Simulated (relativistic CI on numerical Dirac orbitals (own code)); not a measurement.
## What each ingredient does to the levels of Ac⁶⁵⁺

Base calculation: Dirac-Coulomb-Breit CI, KLI orbitals optimised for each configuration, model QED (radiative potential, 1s self-energy scaled to tabulated hydrogen-like ionisation energies), unscaled Slater integrals.

Configurations in the expansion (outside the closed core [Ne]): 3s²3p⁶3d⁶, 3s²3p⁵3d⁷, 3s²3p⁴3d⁸, 3s3p⁶3d⁷, 3p⁶3d⁸, 3s3p⁵3d⁸, 3s²3p⁶3d⁵4s, 3s²3p⁶3d⁵4p, 3s²3p⁴3d⁷4s, 3s²3p⁶3d⁵4d, 3s²3p⁴3d⁷4p, 3s²3p⁵3d⁶4s, 3s²3p⁶3d⁵4f, 3s²3p⁴3d⁷4d, 3s3p⁵3d⁷4s, 3s²3p⁵3d⁶4p, 3s²3p⁶3d⁴4s², 3s²3p⁵3d⁶4d, 3s3p⁶3d⁶4s, 3p⁶3d⁷4s, 3s²3p⁶3d⁵5s, 3p⁶3d⁷4p, 3p⁶3d⁷4d, 3s3p⁶3d⁵4s². Levels of other configurations are missing.

Variants: (1) P86 correlation estimate; (2) only the first configuration; (3) one mean potential for all configurations. Shifts of the energy above 3s²3p⁶3d⁶ ³F4, in eV, for the lowest level and the first level of each name with at least 55 % of one term (blank where a level changes its place among those of its configuration and J or its character, or is not in the variant):

```csv
Level,Base,Δ(1),Δ(2),Δ(3)
3s²3p⁶3d⁶ ³F4,0.000,0.000,0.000,0.000
3s²3p⁶3d⁶ ³P0,36.351,+0.001,+1.985,-0.006
3s²3p⁶3d⁶ ³H6,169.865,-0.001,-1.372,+0.017
3s²3p⁶3d⁶ ³G5,170.341,-0.001,-0.982,+0.016
3s²3p⁶3d⁶ ³P1,202.400,0.000,+0.811,+0.008
3s²3p⁶3d⁶ ³F3,203.187,0.000,+0.575,+0.008
3s²3p⁶3d⁶ ⁵D2,326.643,0.000,-0.419,+0.031
3s²3p⁶3d⁶ ⁵D0,329.956,0.000,-0.240,+0.030
3s²3p⁶3d⁶ ³H5,338.477,-0.001,-1.207,+0.032
3s²3p⁶3d⁶ ¹I6,341.890,-0.001,-1.565,+0.032
3s²3p⁶3d⁶ ¹S0,422.375,+0.001,+2.288,+0.014
3s²3p⁵3d⁷ ⁵G°6,574.979,+0.393,,-0.299
3s²3p⁵3d⁷ ³P°0,589.508,+0.393,,-0.299
3s²3p⁵3d⁷ ³F°4,609.483,+0.393,,-0.299
3s²3p⁵3d⁷ ⁵G°5,743.826,+0.393,,-0.298
3s²3p⁵3d⁷ ³I°7,767.776,+0.393,,-0.298
```

At this charge energies of transitions that change n are usually good to better than 1 %, and those within a shell (Δn = 0) to a few per cent.

Ionisation energy from the two ground configurations alone: base 7433.91 eV; P86 correlation estimate 7436.1 eV. The NIST ASD value (theoretical) is 7430 eV.

LS names give the leading component of a level, which can be under half, so a name can repeat, a term be missing and a line seem to break the LS rules.

Timing: 4 timed runs behind this took 0.04 to 11 s of wall time each, on one thread (processor not recorded).
